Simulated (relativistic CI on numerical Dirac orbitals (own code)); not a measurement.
**What each ingredient does to the levels of Fl⁸²⁺**

Base calculation: Dirac-Coulomb-Breit CI, KLI orbitals optimised for each configuration, a model potential for QED, unscaled Slater integrals.

CI space (outside the closed core [Ar] 3d10): 4s2.4p2, 4s2.4p.4d, 4s.4p3, 4s2.4d2, 4s2.4p.4f, 4p4, 4s.4p2.4d, 4s2.4f2, 4s.4p2.4f, 4s2.4d.4f, 4p2.4d2, 4s.4p.4d2, 4p2.4f2, 4p3.4d, 4s.4p.4d.4f, 4p3.4f. Levels of other configurations are missing.

Variants: (1) P86 correlation estimate; (2) one mean potential for all configurations; (3) only the first 3 configurations. Shifts of the energy above 4s2.4p2 3P_0, in eV, for the lowest level and the first level of each name with at least 55 % of one term (blank where a level changes its place among those of its configuration and J or its character, or is not in the variant):

| Level | Base | Δ(1) | Δ(2) | Δ(3) |
| --- | --- | --- | --- | --- |
| 4s2.4p2 3P_0 | 0.00 | 0.00 | 0.00 | 0.00 |
| 4s2.4p2 3P_1 | 1055.88 | 0.00 | -0.02 | +0.36 |
| 4s2.4p2 1D_2 | 1062.82 | 0.00 | -0.02 | +0.82 |
| 4s2.4p.4d 3F°_2 | 1358.09 | +0.21 | -0.36 | -0.13 |
| 4s2.4p.4f 3G_3 | 1879.24 | -0.18 | -0.85 |  |
| 4s2.4p2 3P_2 | 2125.77 | 0.00 | -0.03 | +2.55 |
| 4s2.4p2 1S_0 | 2142.38 | 0.00 | -0.03 | +3.63 |
| 4s.4p3 3D°_3 | 2334.71 | +0.05 | -0.09 | -0.09 |
| 4s.4p3 3P°_0 | 2343.43 | +0.06 | -0.10 | +0.66 |
| 4s.4p3 1D°_2 | 2360.91 | +0.06 | -0.11 | +0.95 |
| 4s2.4p.4d 3P°_0 | 2449.59 | +0.20 | -0.35 | +2.10 |
| 4p4 3P_2 | 2575.00 | +0.09 | -0.21 |  |
| 4s2.4p.4d 3F°_4 | 2611.49 | +0.21 | -0.38 | +1.42 |
| 4s.4p2.4d 5D_0 | 2614.65 | +0.24 | -0.42 |  |
| 4s2.4p.4d 3D°_3 | 2643.06 | +0.21 | -0.37 | +2.65 |
| 4s2.4p.4d 1P°_1 | 2649.80 | +0.21 | -0.37 | +2.89 |
| 4s.4p2.4d 3F_2 | 2650.12 | +0.26 | -0.46 |  |
| 4s.4p2.4d 3P_0 | 2691.49 | +0.26 | -0.46 |  |
| 4s2.4d2 3F_2 | 2766.65 | +0.40 | -0.67 |  |
| 4s2.4d2 3P_0 | 2784.74 | +0.40 | -0.66 |  |
| 4s.4p2.4d 3G_5 | 2816.34 | +0.26 | -0.44 |  |

At this charge energies of transitions that change n are usually good to better than 1 %, and those within a shell (Δn = 0) to a few per cent.

Ionisation energy from the two ground configurations alone: base 8078.73 eV.

LS names give the leading component of a level, which can be under half, so a name can repeat, a term be missing and a line seem to break the LS rules.

Cost: 4 timed runs behind this needed 0.09 to 0.67 s of wall time each, on one thread (processor not recorded).
